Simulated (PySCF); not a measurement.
PySCF input (HF/def2-TZVPD):

```python
from pyscf import gto, scf, dft

mol = gto.M(
    atom='''
    O    -0.35430591    1.36020506    0.13305980
    S    -0.23161050   -0.04337790   -0.35678804
    O    -0.87606018   -1.00492282    0.56807944
    O     1.48814623   -0.30474803   -0.07230899
    H     1.64352704    0.28977270    0.67796676
    ''',
    basis='def2-tzvpd',
    charge=-1,
    spin=0,
    verbose=4,
)

mf = scf.RHF(mol).density_fit(auxbasis='def2-universal-jkfit')
mf.conv_tol = 1e-9
mf.max_cycle = 100
mf.max_memory = 1500
mf.kernel()
if not mf.converged:
    mf = mf.newton()
    mf.kernel(mf.make_rdm1())
mf.analyze()
```

Output:

```
PySCF version 2.14.0

[INPUT] verbose = 4
[INPUT] num. atoms = 5
[INPUT] num. electrons = 42
[INPUT] charge = -1
[INPUT] spin (= nelec alpha-beta = 2S) = 0
[INPUT] symmetry False subgroup None
[INPUT] Mole.unit = angstrom
[INPUT] Symbol           X                Y                Z      unit          X                Y                Z       unit  Magmom
[INPUT]  1 O     -0.354305910000   1.360205060000   0.133059800000 AA   -0.669541134215   2.570415036648   0.251446580189 Bohr   0.0
[INPUT]  2 S     -0.231610500000  -0.043377900000  -0.356788040000 AA   -0.437680412574  -0.081972350859  -0.674231680120 Bohr   0.0
[INPUT]  3 O     -0.876060180000  -1.004922820000   0.568079440000 AA   -1.655513808837  -1.899028906126   1.073514558596 Bohr   0.0
[INPUT]  4 O      1.488146230000  -0.304748030000  -0.072308990000 AA    2.812188808004  -0.575890313701  -0.136644187444 Bohr   0.0
[INPUT]  5 H      1.643527040000   0.289772700000   0.677966760000 AA    3.105815983917   0.547591041376   1.281171497959 Bohr   0.0

nuclear repulsion = 181.783420780113
number of shells = 63
number of NR pGTOs = 248
number of NR cGTOs = 175
basis = def2-tzvpd
ecp = {}

******** <class 'pyscf.df.df_jk.DFRHF'> ********
method = DFRHF
initial guess = minao
damping factor = 0
level_shift factor = 0
DIIS = <class 'pyscf.scf.diis.CDIIS'>
diis_start_cycle = 1
diis_space = 8
diis_damp = 0
SCF conv_tol = 1e-09
SCF conv_tol_grad = None
SCF max_cycles = 100
direct_scf = False
Set gradient conv threshold to 3.16228e-05
Initial guess from minao.
******** <class 'pyscf.df.df.DF'> ********
auxbasis = def2-universal-jkfit
init E= -623.331624729756
  HOMO = -0.29728678257392  LUMO = 0.0224726203969796  gap/eV = 8.70110
cycle= 1 E= -622.658709996145  delta_E= 0.673  |g|= 0.933  |ddm|=    2
  HOMO = -0.13222505220362  LUMO = 0.173795105147972  gap/eV = 8.32723
cycle= 2 E= -622.746557791605  delta_E= -0.0878  |g|= 0.687  |ddm|= 0.961
  HOMO = -0.171526872725103  LUMO = 0.178991271517573  gap/eV = 9.53808
cycle= 3 E= -622.824745640036  delta_E= -0.0782  |g|= 0.0608  |ddm|= 0.36
  HOMO = -0.179205180320729  LUMO = 0.178788228681631  gap/eV = 9.74150
cycle= 4 E= -622.825907146777  delta_E= -0.00116  |g|= 0.0266  |ddm|= 0.0854
  HOMO = -0.180345757151549  LUMO = 0.1789071998704  gap/eV = 9.77577
cycle= 5 E= -622.826090706035  delta_E= -0.000184  |g|= 0.00893  |ddm|= 0.0279
  HOMO = -0.180129882045023  LUMO = 0.178964876129496  gap/eV = 9.77147
cycle= 6 E= -622.826113969733  delta_E= -2.33e-05  |g|= 0.00199  |ddm|= 0.0103
  HOMO = -0.180087233594605  LUMO = 0.178970006093463  gap/eV = 9.77045
cycle= 7 E= -622.826116802463  delta_E= -2.83e-06  |g|= 0.000644  |ddm|= 0.0045
  HOMO = -0.180027657544919  LUMO = 0.178985869264103  gap/eV = 9.76926
cycle= 8 E= -622.82611718814  delta_E= -3.86e-07  |g|= 0.000181  |ddm|= 0.00182
  HOMO = -0.180019414857036  LUMO = 0.178986587587619  gap/eV = 9.76905
cycle= 9 E= -622.826117215391  delta_E= -2.73e-08  |g|= 7.05e-05  |ddm|= 0.000542
  HOMO = -0.1800147490789  LUMO = 0.178986780312092  gap/eV = 9.76893
[...]
cycle= 11 E= -622.826117217426  delta_E= -3.18e-10  |g|= 8.22e-06  |ddm|= 6.1e-05
  HOMO = -0.180013524971883  LUMO = 0.17898675548783  gap/eV = 9.76890
Extra cycle  E= -622.826117217474  delta_E= -4.83e-11  |g|= 4.94e-06  |ddm|= 1.87e-05
converged SCF energy = -622.826117217474
**** SCF Summaries ****
Total Energy =                        -622.826117217474348
Nuclear Repulsion Energy =             181.783420780113005
One-electron Energy =                -1231.869545506105851
Two-electron Energy =                  427.260007508518470
Two-electron Coulomb Energy =          477.658076078917986
DFT Exchange-Correlation Energy =      -50.398068570399516
HOMO-LUMO gap [eV] =                     9.768895212877531
**** MO energy ****
MO #1   energy= -91.9186605418306  occ= 2
MO #2   energy= -20.3810252200216  occ= 2
MO #3   energy= -20.3251262987062  occ= 2
MO #4   energy= -20.3242920128373  occ= 2
MO #5   energy= -8.89449428352638  occ= 2
MO #6   energy= -6.57757135063363  occ= 2
MO #7   energy= -6.57670449133978  occ= 2
MO #8   energy= -6.57481734307095  occ= 2
MO #9   energy= -1.22141080358298  occ= 2
MO #10  energy= -1.12378558704969  occ= 2
MO #11  energy= -1.093028959896    occ= 2
MO #12  energy= -0.635645677297511 occ= 2
MO #13  energy= -0.481078924880405 occ= 2
MO #14  energy= -0.440986021955485 occ= 2
MO #15  energy= -0.420685420291732 occ= 2
MO #16  energy= -0.390513781041392 occ= 2
MO #17  energy= -0.331335704689479 occ= 2
MO #18  energy= -0.279630470556198 occ= 2
MO #19  energy= -0.26328794338698  occ= 2
MO #20  energy= -0.240678533418831 occ= 2
MO #21  energy= -0.180013524971883 occ= 2
MO #22  energy= 0.17898675548783   occ= 0
MO #23  energy= 0.185596726468462  occ= 0
MO #24  energy= 0.188161332089013  occ= 0
MO #25  energy= 0.205087366485426  occ= 0
MO #26  energy= 0.253043242010733  occ= 0
MO #27  energy= 0.265352676360175  occ= 0
MO #28  energy= 0.269976944497941  occ= 0
MO #29  energy= 0.283057712857557  occ= 0
MO #30  energy= 0.292367148477731  occ= 0
MO #31  energy= 0.331521570362881  occ= 0
MO #32  energy= 0.340357905549175  occ= 0
MO #33  energy= 0.34829123092304   occ= 0
MO #34  energy= 0.351149857769254  occ= 0
MO #35  energy= 0.354939010131741  occ= 0
MO #36  energy= 0.386041923207246  occ= 0
MO #37  energy= 0.392128746629628  occ= 0
MO #38  energy= 0.450941165418807  occ= 0
MO #39  energy= 0.459584259197151  occ= 0
MO #40  energy= 0.481946274032482  occ= 0
MO #41  energy= 0.503312367005982  occ= 0
MO #42  energy= 0.511137223861586  occ= 0
MO #43  energy= 0.536807659364596  occ= 0
MO #44  energy= 0.545776314775586  occ= 0
MO #45  energy= 0.55677078073766   occ= 0
MO #46  energy= 0.561213292483912  occ= 0
MO #47  energy= 0.57095113864952   occ= 0
MO #48  energy= 0.589632942184472  occ= 0
MO #49  energy= 0.594648085777225  occ= 0
MO #50  energy= 0.668739804478512  occ= 0
MO #51  energy= 0.698046728955902  occ= 0
MO #52  energy= 0.720948730257088  occ= 0
MO #53  energy= 0.738718301158465  occ= 0
MO #54  energy= 0.745639308670685  occ= 0
MO #55  energy= 0.759425797068289  occ= 0
MO #56  energy= 0.778605212231746  occ= 0
MO #57  energy= 0.784434422826737  occ= 0
MO #58  energy= 0.814404078820125  occ= 0
MO #59  energy= 0.820644214906712  occ= 0
MO #60  energy= 0.836277315645185  occ= 0
MO #61  energy= 0.850607409406113  occ= 0
MO #62  energy= 0.86280666950044   occ= 0
MO #63  energy= 0.8729476113492    occ= 0
MO #64  energy= 0.883461456315551  occ= 0
MO #65  energy= 0.911764009655769  occ= 0
MO #66  energy= 0.996901904223957  occ= 0
MO #67  energy= 1.01024279402373   occ= 0
MO #68  energy= 1.02005439634073   occ= 0
MO #69  energy= 1.03436618486396   occ= 0
MO #70  energy= 1.05805064200147   occ= 0
MO #71  energy= 1.12112852863443   occ= 0
MO #72  energy= 1.14416188405124   occ= 0
MO #73  energy= 1.18186616346684   occ= 0
MO #74  energy= 1.18944183163635   occ= 0
MO #75  energy= 1.21289275219321   occ= 0
MO #76  energy= 1.22723682280432   occ= 0
MO #77  energy= 1.26606498821064   occ= 0
MO #78  energy= 1.2737865919786    occ= 0
MO #79  energy= 1.29225938460117   occ= 0
MO #80  energy= 1.30590229658391   occ= 0
MO #81  energy= 1.35067767037648   occ= 0
MO #82  energy= 1.38929525237169   occ= 0
MO #83  energy= 1.42204382032494   occ= 0
MO #84  energy= 1.46348256737834   occ= 0
MO #85  energy= 1.47913378229663   occ= 0
MO #86  energy= 1.54152109348702   occ= 0
MO #87  energy= 1.93571056854361   occ= 0
MO #88  energy= 1.9543461799892    occ= 0
MO #89  energy= 1.98465676180584   occ= 0
MO #90  energy= 2.01107020659697   occ= 0
MO #91  energy= 2.02810748583753   occ= 0
MO #92  energy= 2.0448481677586    occ= 0
MO #93  energy= 2.06335826341258   occ= 0
MO #94  energy= 2.15537956361668   occ= 0
MO #95  energy= 2.20659252365936   occ= 0
MO #96  energy= 2.21537799868867   occ= 0
MO #97  energy= 2.26057609223533   occ= 0
MO #98  energy= 2.27141829035797   occ= 0
MO #99  energy= 2.28856363433176   occ= 0
MO #100 energy= 2.31602985685854   occ= 0
MO #101 energy= 2.34546605507683   occ= 0
MO #102 energy= 2.35884576171085   occ= 0
MO #103 energy= 2.44002637422616   occ= 0
MO #104 energy= 2.4690987528238    occ= 0
MO #105 energy= 2.51974877989174   occ= 0
MO #106 energy= 2.56445379524555   occ= 0
MO #107 energy= 2.64598876305693   occ= 0
```
